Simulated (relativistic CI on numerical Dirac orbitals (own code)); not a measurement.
Lv¹¹²⁺: sensitivity of the levels to the model

Base calculation: Dirac-Coulomb-Breit CI, orbitals from a KLI potential per configuration, model QED (radiative potential, 1s self-energy scaled to tabulated hydrogen-like ionisation energies up to Z = 110 and extrapolated), unscaled Slater integrals.

Configuration list (outside the closed core 1s2): 2s², 2s2p, 2p², 2p3s, 2s3s, 2p3p, 2s3p, 2s3d, 2s4s, 2s4p, 2s4d, 2s4f, 3s², 3s3p, 3p². Levels of other configurations are missing.

Variants: (1) valence Slater integrals scaled by 0.9; (2) Breit term removed; (3) non-relativistic limit. Shifts of the energy above 2s² ¹S0, in eV, for the lowest level and the first level of each name with at least 55 % of one term (blank where a level changes its place among those of its configuration and J or its character, or is not in the variant):

```tsv
Level	Base	Δ(1)	Δ(2)	Δ(3)
2s² ¹S0	0.0	0.0	0.0	0.0
2s2p ³P°0	216.0	+1.4	-106.4	-19.4
2s2p ³P°1	250.6	-5.7	-68.6	-54.1
2p² ³P0	725.2	-9.3	-222.9	-217.4
2s2p ³P°2	14375.4	+2.4	+66.4	-14178.8
2s2p ¹P°1	14556.9	-13.7	+44.4	-14177.0
2p² ³P1	14751.0	-0.9	-56.5	-14243.2
2p² ¹D2	14756.5	-4.8	-23.0	
2p² ³P2	28992.6	-2.3	+94.7	
2p² ¹S0	29125.6	-11.8	+55.0	-28417.0
2s3s ³S1	35252.7	-1.4	+90.2	-10673.4
2s3s ¹S0	35344.1	-8.9	+76.5	-10724.7
2s3p ³P°1	35354.1	-2.5	+63.3	
2s3p ³P°0	35371.4	-3.0	+50.5	-10692.1
```

At this charge energies of transitions that change n are usually good to better than 1 %, and those within a shell (Δn = 0) to a few per cent.

Ionisation energy from the two ground configurations alone: base 60128.7 eV; Breit term removed 60239.2 eV.

LS names give the leading component of a level, which can be under half, so a name can repeat, a term be missing and a line seem to break the LS rules.

Time and hardware: 4 timed runs behind this took 0.12 to 0.51 s of wall time each, on one thread (processor not recorded).
